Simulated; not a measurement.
SnH2Me(vinyl) (C₃H₈Sn). Charge 0, multiplicity 3. Geometry PBE-D4/def2-SVP, that of the neutral singlet; atoms count from 1.

Cartesian coordinates in Å:
```
Sn -0.770 -0.262 0.542
H -1.098 -0.620 2.208
H -2.131 0.552 -0.161
C -0.360 -2.113 -0.518
H -1.227 -2.796 -0.439
H 0.528 -2.608 -0.080
H -0.163 -1.896 -1.585
C 0.910 1.082 0.388
C 0.833 2.283 -0.216
H 1.878 0.763 0.819
H -0.105 2.658 -0.663
H 1.705 2.958 -0.294
```

In the def2 sets Sn takes a core potential; there is no spin–orbit coupling. At PBE0-D4/def2-TZVP a singlet of charge 0 lies 4.07 eV below the triplet at the same geometry.

Question: Estimate the Mulliken populations from the PBE0/def2-TZVP orbitals of the program.

Answer: 
```json
{"atom": "Sn1", "charge (e)": "0.58", "spin (α − β)": "-0.04"}
{"atom": "H2", "charge (e)": "-0.06", "spin (α − β)": "0.03"}
{"atom": "H3", "charge (e)": "-0.07", "spin (α − β)": "0.00"}
{"atom": "C4", "charge (e)": "-0.63", "spin (α − β)": "0.03"}
{"atom": "H5", "charge (e)": "0.14", "spin (α − β)": "0.00"}
{"atom": "H6", "charge (e)": "0.14", "spin (α − β)": "0.00"}
{"atom": "H7", "charge (e)": "0.15", "spin (α − β)": "0.00"}
{"atom": "C8", "charge (e)": "-0.37", "spin (α − β)": "1.03"}
{"atom": "C9", "charge (e)": "-0.29", "spin (α − β)": "1.10"}
{"atom": "H10", "charge (e)": "0.14", "spin (α − β)": "-0.05"}
{"atom": "H11", "charge (e)": "0.14", "spin (α − β)": "-0.06"}
{"atom": "H12", "charge (e)": "0.13", "spin (α − β)": "-0.05"}
```
Mulliken values depend strongly on the basis.

Question: Where does the spin sit?

Answer: Summed by element: Sn -0.04, H -0.13, C 2.17, of 2 unpaired in all. Largest on single atoms: C9 1.10, C8 1.03, H11 -0.06.

Question: And the Mayer bond orders between heavy atoms (over 0.3)?

Answer: Sn1–C4 0.90 (2.17 Å); Sn1–C8 0.93 (2.16 Å); C8–C9 0.95 (1.35 Å).
